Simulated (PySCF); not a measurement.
A side-by-side comparison of computed properties.

First species: C6H17PSi.
SMILES: `C(C)([P@@](C[SiH3])(=C)C)C`

Second species: C₈H₈OS.
Geometry (GFN2-xTB, Å), atoms numbered from 1 in this order:
```xyz
18
C8H8OS angstrom
O      1.6268   -2.3582    0.8938
S      1.4498   -1.7241   -0.4151
C      2.3499   -0.0964   -0.3656
C      1.5083    0.8529    0.4739
C      0.0781    0.5013    0.1987
C     -1.0250    1.3125    0.4044
C     -2.2901    0.8269    0.1115
C     -2.4601   -0.4597   -0.3747
C     -1.3602   -1.2805   -0.5753
C     -0.1055   -0.7842   -0.2902
H      2.4108    0.2310   -1.4024
H      3.3474   -0.2621    0.0329
H      1.7227    1.8985    0.2452
H      1.7151    0.6885    1.5358
H     -0.8975    2.3136    0.7899
H     -3.1517    1.4589    0.2673
H     -3.4511   -0.8248   -0.5979
H     -1.4767   -2.2879   -0.9441
```

Levels: PBE0/pcSseg-1 for dipole moment, HOMO energy, LUMO energy and HOMO–LUMO gap; GFN2-xTB for rotational constant A and rotational constant C. Geometries: GFN2-xTB. Each structure is a single optimised conformer of the isolated species, non-relativistic unless stated. Electronic properties by PySCF.

The conformers computed, where there is a choice (atom-mapped SMILES and torsion angles):
- `[CH2:1]=[P@:2]([CH3:3])([CH2:4][SiH3:5])[CH:6]([CH3:7])[CH3:8]`: C1–P2–C4–Si5 -73°, C1–P2–C6–C7 -59°

Values for the first species:

| Item | Value |
| --- | --- |
| Dipole moment | 3.31 D |
| HOMO energy | -5.08 eV |
| LUMO energy | 0.67 eV |
| HOMO–LUMO gap | 5.75 eV |
| Rotational constant A | 1.654 GHz |
| Rotational constant C | 0.842 GHz |

(1) Estimate the same properties for the second species, and the change in each.

## Answers

(1) 
```
             property      first     second  second less first
        dipole moment     3.31 D     4.06 D            +0.75 D
          HOMO energy   -5.08 eV   -6.60 eV           -1.52 eV
          LUMO energy    0.67 eV   -0.90 eV           -1.57 eV
        HOMO–LUMO gap    5.75 eV    5.70 eV           -0.05 eV
rotational constant A  1.654 GHz  2.330 GHz         +0.676 GHz
rotational constant C  0.842 GHz  0.777 GHz         -0.065 GHz
```

On the first: The dipole matches unit charges of opposite sign 0.69 Å apart (1 e·Å = 4.8032 D).

On the second: The dipole matches unit charges of opposite sign 0.85 Å apart (1 e·Å = 4.8032 D).

Cost: of two timed runs behind this (PBE0/pcSseg-1 NMR shielding; inputs of 18 to 25 atoms), the shorter took 44 s of wall time and the longer 52 s, on one thread of Arm Neoverse V2 (where recorded). Some hosts were shared with other jobs, which can slow a run.
